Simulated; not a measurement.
Two structures of CH8BNO, singlet, reached by relaxing down either side of one saddle point (PBE0-D4/def2-TZVP). Energies are electronic, without zero-point energy. Program: an electronic-structure code. Basis: def2-TZVPP and def2-QZVPP. Cores are frozen in the correlated methods. Extrapolation: Hartree–Fock as exp(−7.88 √X), correlation as X^−2.97. First:

| atom | x (Å) | y (Å) | z (Å) |
| --- | --- | --- | --- |
| B1 | 0.7257 | -0.6407 | 0.7960 |
| O2 | 1.0403 | 0.6013 | 1.4484 |
| H3 | 1.7021 | -1.3336 | 0.5594 |
| H4 | -0.2158 | -1.2664 | 1.2607 |
| H5 | 0.9816 | 0.3023 | -1.1447 |
| N6 | 0.2166 | -0.2259 | -0.7334 |
| C7 | -1.0183 | 0.5644 | -0.7727 |
| H8 | 0.4189 | 0.7977 | 2.1470 |
| H9 | 0.1204 | -1.0804 | -1.2735 |
| H10 | -0.8687 | 1.4487 | -0.1556 |
| H11 | -1.8221 | -0.0319 | -0.3427 |
| H12 | -1.2808 | 0.8642 | -1.7889 |

Second:

```xyz
12
angstrom
B -0.1079 -1.5047 0.6251
O 1.6930 1.7092 0.4206
H 0.8075 -2.2662 0.7461
H -1.0149 -1.4601 1.4059
H 1.2251 0.8740 0.5343
N -0.1034 -0.6257 -0.4463
C -1.1285 0.3405 -0.7863
H 2.1919 1.8341 1.2301
H 0.6442 -0.6763 -1.1231
H -1.8888 0.3374 -0.0058
H -1.6075 0.0901 -1.7370
H -0.7107 1.3475 -0.8637
```

Task: Which bonds change from the first to the second?

Result: CH₅N ([CH3][NH2]) + BH₃O ([BH2][OH]) → CH₆BN ([BH2][NH][CH3]) + H₂O; bonds formed: O2–H5; dative contacts that become bonds: B1–N6; bonds broken: B1–O2, H5–N6.

Task: Give the saddle point's structure and its height above each. (An estimate is asked for; the value comes from the calculation.)

Result: Computed: 117.1 kJ/mol above the first and 76.4 kJ/mol above the second (CCSD(T) at an estimated basis limit (MP2 extrapolated from triple and quadruple zeta, plus CCSD(T) − MP2 in triple zeta)).
B1  (0.499, -0.743, 0.759)
O2  (1.565, 0.457, 1.052)
H3  (1.107, -1.778, 0.721)
H4  (-0.409, -0.663, 1.551)
H5  (1.090, 0.679, 0.040)
N6  (0.162, -0.138, -0.630)
C7  (-1.179, 0.347, -0.908)
H8  (1.253, 1.050, 1.742)
H9  (0.528, -0.668, -1.408)
H10  (-1.508, 0.989, -0.089)
H11  (-1.906, -0.467, -0.999)
H12  (-1.201, 0.934, -1.830)
(Å)

No T1 diagnostic of these runs exceeds 0.012.

Labels in which every atom is bracketed show which atoms are joined, not bond orders.

For scale, one of the runs: CCSD(T)/def2-TZVPP, 236 basis functions, launched by `dft run in.yaml --threads 4 --pin off --events-out ev --progress --plain --max-ram 9574MiB`. Hardware: 4 CPU threads of an Arm Neoverse V2, shared host. Wall time 90 s; peak host memory 4.6 GiB.
